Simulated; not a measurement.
Ru, quintet (core potentials on Ru).

Here is a job for the program.
Input:
```yaml
crystal:
  periodic: [false, false, false]
  atoms:
    - {symbol: Ru, position_ang: [0.00000000, 0.00000000, 0.00000000]}
basis:
  gaussian:
    orbitals: def2-SV_P_.json
hamiltonian:
  xc: blyp
magnetization: {spin_polarized: true, initial_magnetization: 4}
```
The basis file holds def2-SV(P) in the JSON format of the Basis Set Exchange.

Problem. What does this run give for the total energy, <S^2>, number of basis functions?

Solution. 
```
Quantity                           Value
-------------------------  -------------
total energy               -94.749900 Ha
<S^2>                              6.001
number of basis functions             24
```
